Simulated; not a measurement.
Gas-phase electronic energies from the program, PBE0-D4/def2-TZVP geometries. CCSD(T)/CBS adds triple-zeta CCSD(T) − MP2 to the extrapolated MP2 energy (def2 sets, frozen cores). Functionals use def2-TZVPP. For Ge outer-core shells are correlated without core-valence functions, which leaves a few kJ/mol of doubt a bond. Scalar relativity is left out up to krypton. Each species was taken in one conformer, which may not be the lowest.

Reaction (redistribution): `CO[SiH2][SiH2]O` + `F[SiH2][CH2][GeH3]` → `O[SiH2][SiH2][GeH3]` + `COC[SiH2]F`

```csv
level,ΔE (kJ/mol)
PBE0,137.1
CCSD/CBS(def2),158.9
```

Task: What does CCSD(T)/CBS give? (An estimate is asked.)

Result: Computed: +156.4 kJ/mol. The listed levels differ from it by -19.3, 2.5 kJ/mol.

Largest T1 diagnostic among the species: 0.012.

From PBE to PBE0 (25 % exact exchange), in def2-TZVPP and without D4, ΔE moves by +8.9 kJ/mol.

CCSD(T)/CBS has its own doubt, a few kJ/mol and more with outer-core shells, so smaller differences from it don't rank the levels.

Wall-clock time of a run on species here: PBE0-D4/def2-TZVP vibrational analysis, 2.2 min. It ran on 4 threads (processor not recorded). Development build of the program.
